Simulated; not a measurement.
Q: Species: Bk. Configuration: [Rn] 5f9 7s2. Method: scalar-relativistic Kohn-Sham, LDA (Slater exchange, Perdew-Wang correlation), spin-polarised, spherical densities, finite nucleus; open shells are filled with parallel spins first (spin-orbit coupling, left out, can overturn this in heavy ions); Fermi nuclear charge, rms radius 5.82 fm (estimated from 0.836 A^(1/3) + 0.57 fm); hard spherical wall at 3 bohr; computed with a radial shooting solver on a logarithmic mesh with Libxc functionals. Some entries of the table are withheld. Estimate them.

orbital  occ.  eigenvalue (eV)  r(max) (bohr)
1s down     1        -131937.3       0.007367
1s up       1        -131937.3       0.007367
2s up       1        -25165.26        0.04447
2s down     1        -25165.23        0.04447
2p up       3        -20511.40        0.03858
2p down     3        -20511.37        0.03858
3s up       1        -6442.533         0.1263
3s down     1        -6441.970         0.1263
3p up       3        -5166.401         0.1304
3p down     3        -5165.814         0.1304
3d up       5        -4143.889         0.1068
3d down     5        -4143.412         0.1068
4s up       1        -1672.264         0.2804
4s down     1        -1671.847         0.2804
4p up       3        -1256.127         0.3023
4p down     3        -1255.741         0.3023
4d up       5        -867.4500         0.3048
4d down     5        -867.0249         0.3048
4f up       7        -466.6574         0.2617
4f down     7        -466.0640         0.2617
5s up       1        -362.4548         0.5744
5s down     1        -360.6326         0.5739
5p up       3        -230.4095         0.6414
5p down     3        -228.1400         0.6405
5d up       5        -100.1767         0.7195
5d down     5         -97.5423         0.7180
6s up       1         -36.4936          1.224
6s down     1         -34.0863          1.227
6p up       3          -5.8353          1.484
6p down     3          -3.9522          1.494
5f up       7          15.9334         0.9121
5f down     2          18.5058         0.9119
6d up       0          26.1062          1.854
6d down     0          27.4647          1.867
7s up       1              (1)            (2)
7s down     1              (3)            (4)
6f up       0          65.9952          2.179
7p up       0          66.9683            (5)
6f down     0          67.2585          2.186
7p down     0          68.3318            (6)

A: 
(1) 7s up eigenvalue (eV): 41.4885
(2) 7s up r(max) (bohr): 2.205
(3) 7s down eigenvalue (eV): 42.7320
(4) 7s down r(max) (bohr): 2.211
(5) 7p up r(max) (bohr): 2.321
(6) 7p down r(max) (bohr): 2.326

The run behind this took 0.23 s of wall time on one thread (processor not recorded).
